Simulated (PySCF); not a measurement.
A species of formula C2H10FNSi2 has this rotational fingerprint, computed with CAM-B3LYP/def2-SVPD in PySCF (dipole) on a GFN2-xTB geometry, gas phase:

```
Rotational constants : A = 3008, B = 1308, C = 1055 MHz
Dipole components    : |μa| = 1.29 D, |μb| = 1.09 D, |μc| = 1.58 D
Inertial defect      : -75.59 u·Å²
κ                    : -0.74
```

Problem. Which structure is it? (One computed conformer of each.)
A. `[CH3:1][CH2:2][N:3]([SiH3:4])[SiH2:5][F:6]` with C1–C2–N3–Si4 -81°, C2–N3–Si5–F6 166°
B. `[CH3:1][Si@H:2]([CH2:3][F:4])[SiH2:5][NH2:6]` with C1–Si2–C3–F4 -72°, C1–Si2–Si5–N6 -68°, Si2–Si5–N6–H -49° and 173°
C. `[CH3:1][N:2]([CH3:3])[Si@H:4]([F:5])[SiH3:6]` with C1–N2–Si4–F5 164°
D. `[CH3:1][Si@@:2]([NH2:3])([SiH3:4])[CH2:5][F:6]` with C1–Si2–N3–H -74° and 68°, C1–Si2–C5–F6 64°
E. `[CH3:1][NH:2][Si@@:3]([CH3:4])([F:5])[SiH3:6]` with C1–N2–Si3–C4 -38°

Solution. B. It is C[Si@H](CF)[SiH2]N, an asymmetric top, point group C1. The candidates at the same level (rigid rotor, commonest isotopes):

```
              SMILES  A (MHz)  B (MHz)  C (MHz)  μa (D)  μb (D)  μc (D)  Δ (u·Å²)  point group                        rotor
  CCN([SiH3])[SiH2]F     2816     1728     1185    2.08    1.01    0.04    -45.35           C1               asymmetric top
CN(C)[Si@H](F)[SiH3]     3004     1626     1147    0.72    1.88    0.53    -38.51           C1               asymmetric top
  C[Si@H](CF)[SiH2]N     3008     1308     1055    1.29    1.09    1.58    -75.59           C1               asymmetric top
C[Si@@](N)([SiH3])CF     2878     1296     1240    0.87    0.76    0.19   -158.00           C1  near-prolate asymmetric top
CN[Si@@](C)(F)[SiH3]     2767     1446     1297    0.98    1.23    1.20   -142.68           C1               asymmetric top
```

`CN[Si@@](C)(F)[SiH3]` has C 23 % too high; `C[Si@@](N)([SiH3])CF` has C 17 % too high; `CN(C)[Si@H](F)[SiH3]` has B 24 % too high; `CCN([SiH3])[SiH2]F` has B 32 % too high. No structure here is proved a minimum.

Time and hardware: 5 timed runs behind this (TDDFT CAM-B3LYP/def2-SVPD; inputs of 16 atoms) needed 65 to 81 s of wall time each (median 79 s), on one thread of Arm Neoverse N1. The hosts were shared, so the times are rough.
